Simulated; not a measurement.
All-electron atom: the osmium ion Os+ in [Xe] 4f14 5d6 6s1. All-electron calculation, Dirac Kohn-Sham, LDA (Slater exchange, Perdew-Wang correlation), spin-unpolarised, spherical densities, finite nucleus; open shells fill j = l - 1/2 first; Fermi nuclear charge, rms radius 5.4126 fm. Program: a radial shooting solver on a logarithmic mesh with Libxc functionals.

Unscreened Slater integrals over Kohn-Sham orbitals (cm^-1). Large and small components are both included.

integral,value
"F0(6s1/2,6s1/2)",71388
"F0(6s1/2,5d5/2)",82778
"G2(6s1/2,5d5/2)",23481
"F0(6s1/2,5d3/2)",83504
"G2(6s1/2,5d3/2)",21878
"F0(6s1/2,5p3/2)",88516
"G1(6s1/2,5p3/2)",7283.5
"F0(5d5/2,5d5/2)",111290
"F2(5d5/2,5d5/2)",56514
"F4(5d5/2,5d5/2)",36916
"F0(5d5/2,5d3/2)",113410
"F2(5d5/2,5d3/2)",57604
"G2(5d5/2,5d3/2)",57537
"G4(5d5/2,5d3/2)",37620
"F0(5d5/2,5p3/2)",130330
"F2(5d5/2,5p3/2)",62242
"G1(5d5/2,5p3/2)",73845
"G3(5d5/2,5p3/2)",45314
"F0(5d3/2,5d3/2)",115650
"F2(5d3/2,5d3/2)",58868
"F0(5d3/2,5p3/2)",133820
"F2(5d3/2,5p3/2)",65120
"G1(5d3/2,5p3/2)",78749
"G3(5d3/2,5p3/2)",48335
"F0(5p3/2,5p3/2)",164470
"F2(5p3/2,5p3/2)",88364

The run behind this took 0.17 s of wall time on one thread of Arm Neoverse V2. The host was shared with other jobs.
